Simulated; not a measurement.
Reactions of CH3FOSn, SMILES `C[O][Sn][F]`.

Gas-phase electronic energies from the program, PBE0-D4/def2-TZVP geometries. CCSD(T)/CBS is the MP2 limit (def2-TZVPP, def2-QZVPP) plus CCSD(T) − MP2 in def2-TZVPP, frozen cores. This one scheme is used for every species. DFT in def2-TZVPP. Triplets are unrestricted, without spin–orbit coupling. Elements past krypton have def2 core potentials. For Br, Hf, Sn, Te outer-core shells are correlated without core-valence functions, which leaves a few kJ/mol of doubt a bond. Scalar relativity is left out up to krypton. Each species was taken in one conformer, which may not be the lowest. Close contacts that the SMILES don't draw, and that count in the energies: H···Hf 2.70 Å in `C[S][Hf]([F])([F])[F]`.

```csv
reaction,CCSD(T)/def2-SVP (kJ/mol),revPBE-D4 (kJ/mol),CCSD(T)/CBS(def2) (kJ/mol)
`C[O][Sn][F]` + NH₃ → `[NH2][Sn][F]` + CH₃OH,36,36,35
`C[O][Sn][F]` + `COB(O)Br` → `[F][Sn][Br]` + `COB(O)OC`,-130,-107,-115
`C[O][Sn][F]` + H₂O → `[OH][Sn][F]` + CH₃OH,18,12,13
`C[O][Sn][F]` + HCl → `C[O][Sn][Cl]` + H–F,-21,-28,-31
`C[O][Sn][F]` + NH₃ → `C[O][Sn][NH2]` + H–F,81,78,75
`C[O][Sn][F]` → `[CH2]` (triplet) + `[OH][Sn][F]`,389,385,388
`C[O][Sn][F]` + HCl → `[F][Sn][Cl]` + CH₃OH,-48,-56,-55
`C[O][Sn][F]` + `NBS` → `CNBS` + `[OH][Sn][F]`,-4,-13,-15
`C[O][Sn][F]` + `NC[TeH]` → `C[O][Sn][NH2]` + `FC[TeH]`,98,90,93
`C[O][Sn][F]` + `[F][Hf]([F])([F])[SH]` → `C[S][Hf]([F])([F])[F]` + `[OH][Sn][F]`,-4,-28,-31
```

Largest T1 diagnostic: 0.018, for `[OH][Sn][F]`.

Wall-clock times of runs on species here (2 to 13 atoms): revPBE-D4/def2-TZVPP single point (21 runs), 0.15 to 3.8 s each; PBE0-D4/def2-TZVP vibrational analysis (20 runs), 0.8 s to 2.9 min each. They ran on 2 to 4 threads of various AMD EPYC, Arm Neoverse and Intel Xeon processors (where recorded). Some hosts were shared, so the times are rough. The program was a development build.
